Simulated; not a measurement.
The numbers below are computed, except where a source is named.
Species: the rhenium ion Re3+. Configuration: [Kr] 4d10 4f14 5s2 5p(1/2: 2, 3/2: 3) 5d(3/2: 4, 5/2: 1) (not the ground configuration).

Code: a radial shooting solver on a logarithmic mesh with Libxc functionals. Model: Dirac Kohn-Sham, relativistic LDA (MacDonald-Vosko exchange, VWN5 correlation), spin-unpolarised, spherical densities, finite nucleus; Fermi nuclear charge, rms radius 5.3698 fm.

Energy parts (eV):
total: -453599.76
kinetic: 510731.15
electron-nucleus: -1131646.31
Hartree: 175184.65
exchange-correlation: -7869.25

Orbitals (lengths in bohr, moments of r in powers of bohr; <r^-3> diverges for s and p1/2; r(max) is where P^2 peaks):
orbital  occ.  eigenvalue (eV)      <r^2>   r(max)  <r^-3>   <1/r>
1s1/2       2        -71066.15  0.0004520  0.01130       -   88.29
2s1/2       2        -12355.98   0.006871  0.06500       -   21.54
2p1/2       2        -11837.71   0.004893  0.04819       -   21.51
2p3/2       4        -10416.59   0.006087  0.05511   16950   17.99
3s1/2       2        -2886.510    0.04479   0.1829       -   7.912
3p1/2       2        -2652.587    0.04099   0.1710       -   7.833
3p3/2       4        -2343.680    0.04752   0.1852    3858   6.919
3d3/2       4        -1947.095    0.03670   0.1446   670.8   6.820
3d5/2       6        -1879.642    0.03849   0.1486   568.2   6.605
4s1/2       2        -627.1450     0.2207   0.4142       -   3.334
4p1/2       2        -529.1331     0.2267   0.4133       -   3.227
4p3/2       4        -456.8006     0.2617   0.4432   903.6   2.906
4d3/2       4        -294.8216     0.2829   0.4385   138.4   2.697
4d5/2       6        -281.3832     0.2959   0.4480   114.6   2.621
5s1/2       2        -116.4397      1.196   0.9378       -   1.314
5p1/2       2         -86.3113      1.431   0.9998       -   1.190
4f5/2       6         -76.4822     0.4076   0.4134   21.68   2.186
5p3/2       3         -74.9968      1.685    1.081   139.4   1.079
4f7/2       8         -73.9577     0.4202   0.4184   20.65   2.154
5d3/2       4         -35.0126      3.071    1.344   12.23  0.7927
5d5/2       1         -33.8539      3.238    1.381   9.956  0.7695

The highest occupied level is 5d5/2 at -33.854 eV. The electron density at the nucleus is 1.524e+06 e/bohr^3. Summed over all electrons, <r^2> = 37.28 bohr^2, which gives a Langevin (diamagnetic) susceptibility term of -29.5 x 10^-6 cm^3/mol. The density falls to 0.001 e/bohr^3 at r = 3.44 bohr.

Timing: the run behind this took 0.13 s of wall time on one thread (processor not recorded).
